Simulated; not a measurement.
Gas-phase electronic energies from the program, PBE0-D4/def2-TZVP geometries. CBS: MP2 limit from def2 TZ/QZ plus the TZ coupled-cluster correction, frozen cores. Functionals use def2-TZVPP. B3LYP here is the variant with VWN-RPA as its local correlation; programs differ in this. HSE06 is defined as in plane-wave codes. Each species was taken in one conformer, which may not be the lowest.

`CO[Si]C` + `CN(C)B(F)F` → `C[Si]N(C)C` + `COB(F)F`  (redistribution)

```
             level  ΔE (kJ/mol)  difference from CCSD(T)/CBS
       LDA (SPW92)          5.5                          0.4
            PBE-D4          4.9                         -0.2
         revPBE-D4          2.2                         -2.9
           BLYP-D4          8.1                          3.0
         r2SCAN-D4          4.5                         -0.6
            B97M-V          6.5                          1.4
           PBE0-D4          5.1                          0.0
          B3LYP-D4          8.8                          3.7
        r2SCANh-D4          4.7                         -0.4
        r2SCAN0-D4          5.1                          0.0
          HSE06-D4          4.8                         -0.3
          BHLYP-D4          9.9                          4.8
      CAM-B3LYP-D4         11.7                          6.6
           ωB97M-V          9.9                          4.8
            B2PLYP          8.3                          3.2
               PBE          6.7                          1.6
            revPBE          6.8                          1.7
              BLYP         11.9                          6.8
            r2SCAN          5.0                         -0.1
              PBE0          6.7                          1.6
           r2SCAN0          5.7                          0.6
             HSE06          6.4                          1.3
         CAM-B3LYP         13.5                          8.4
           LC-ωPBE         10.2                          5.1
RPA@PBE/def2-TZVPP          4.8                         -0.3
       HF/def2-SVP          4.5                         -0.6
      MP2/def2-SVP         -7.9                        -13.0
     CCSD/def2-SVP         -3.4                         -8.5
  CCSD(T)/def2-SVP         -6.1                        -11.2
     HF/def2-TZVPP         12.6                          7.5
    MP2/def2-TZVPP          1.8                         -3.3
SCS-MP2/def2-TZVPP          4.3                         -0.8
   CCSD/def2-TZVPP          6.5                          1.4
CCSD(T)/def2-TZVPP          3.9                         -1.2
     HF/def2-QZVPP         12.6                          7.5
    MP2/def2-QZVPP          2.5                         -2.6
SCS-MP2/def2-QZVPP          4.8                         -0.3
      HF/CBS(def2)         12.6                          7.5
     MP2/CBS(def2)          3.0                         -2.1
    CCSD/CBS(def2)          7.8                          2.7
       CCSD(T)/CBS          5.1                            0
```

Largest T1 diagnostic among the species: 0.014.

Leaving LDA and LC-ωPBE aside and taking each functional with its dispersion term where it has one, the values spread over 9.6 kJ/mol, from revPBE-D4 to CAM-B3LYP-D4. At CCSD(T), def2-SVP lies −11.2 kJ/mol from the extrapolated value and def2-TZVPP −1.2 kJ/mol. The D4 term adds −3.0 kJ/mol with B3LYP and −1.6 kJ/mol with PBE0; it sums over pairs of atoms, weighted by their polarisabilities, and B3LYP, whose exchange is more repulsive, gets the larger term.

CCSD(T)/CBS has its own doubt, a few kJ/mol and more with outer-core shells, so smaller differences from it don't rank the levels.

Wall times of runs on species here (8 to 14 atoms): revPBE-D4/def2-TZVPP single point (4 runs), 2 to 2.6 s each on 2 to 4 threads; PBE0-D4/def2-TZVPP single point (4 runs), 2.8 to 3.5 s each on 2 to 4 threads; HSE06-D4/def2-TZVPP single point (2 runs), 3 to 4.2 s each on 2 threads; r2SCANh-D4/def2-TZVPP single point (4 runs), 4.5 to 6 s each on 2 to 4 threads; wB97M-V/def2-TZVPP single point (4 runs), 10 to 13 s each on 2 to 4 threads; PBE0-D4/def2-TZVP vibrational analysis (4 runs), 1.9 to 3.2 min each on 2 to 4 threads. They ran on Arm Neoverse V1 or Arm Neoverse V2 (where recorded). Some hosts were shared with other jobs. The program was a development build.
